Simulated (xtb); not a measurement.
C2H3BF2O, SMILES FB(F)C(C)=O. All values are semi-empirical tight-binding results from xtb (GFN2-xTB unless named), good for trends rather than for accurate numbers. Geometry optimised at GFN2-xTB. The structure was generated by enumeration, and PubChem lists no compound with its InChIKey, so it may never have been made. One conformer was computed; it need not be the lowest.

Optimised geometry:

```xyz
9

C     -1.8979    -0.1404    -0.2032
C     -0.5883    -0.3081     0.5330
O     -0.5321    -0.7860     1.6415
B      0.6988     0.2162    -0.2995
F      1.5316    -0.5863    -0.9164
F      0.9463     1.4949    -0.4658
H     -1.8554    -0.6824    -1.1461
H     -2.0450     0.9136    -0.4312
H     -2.7199    -0.5109     0.4037
```

Computed properties:
```yaml
orbital_gap: 3.23 eV
dipole_moment: 2.80 D
zero_point_energy: 33.9 kcal/mol
G − E(el) at 298.15 K (modified RRHO): 14.0 kcal/mol
static polarisability (D4 model): 44.4 bohr³
solvation energy, GFN2-xTB/ALPB(water): -2.4 kcal/mol
solvation energy, GFN2-xTB/ALPB(thf): -4.8 kcal/mol
```

Q: Give the IR lines (harmonic; lines under 4 % of the strongest left out, lines within 3 cm⁻¹ merged). (Estimate from the structure and the level; the computed values follow.)

A: ν (cm⁻¹): 487 (w), 597 (m), 963 (w), 1098 (m), 1266 (s), 1304 (vs), 1351 (w), 1438 (w), 1746 (s) (against the strongest line: vs over 80 %, s over 45 %, m over 15 %, w over 4 %, vw less)

Computed atomic charges and the Wiberg bond orders between heavy atoms:
charges (e) C1 -0.15, C2 0.16, O3 -0.31, B4 0.51, F5 -0.23, F6 -0.23, H7 0.08, H8 0.08, H9 0.09. Bond orders C1–C2 1.00, C2–O3 1.91, C2–B4 0.92, B4–F5 1.12, B4–F6 1.11.
